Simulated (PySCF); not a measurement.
Method: B3LYP-D3(BJ)/def2-TZVP (PySCF 2.14.0). All species are isolated molecules in the gas phase. One relaxed conformer stands for a flexible species; it need not be the lowest. B3LYP has the VWN-RPA correlation part, as in Gaussian. Excitations are Tamm–Dancoff values on a coarser integration grid. The basis has no diffuse functions, so Rydberg states are missing or too high.

Reference species (SMILES): `COCN` (neutral, multiplicity 1).

* **HOMO–LUMO gap**: 7.69 eV
* **S1 oscillator strength**: 0.034
* **S1 excitation (TDA)**: 6.59 eV

Changed species: `C[C@@H](N)O`.

Give the shifts of the HOMO–LUMO gap, S1 oscillator strength and S1 excitation (TDA).

the HOMO–LUMO gap rises by 0.11 eV, to 7.80 eV; the S1 oscillator strength is nearly the same; the S1 excitation (TDA) rises by 0.23 eV, to 6.82 eV.
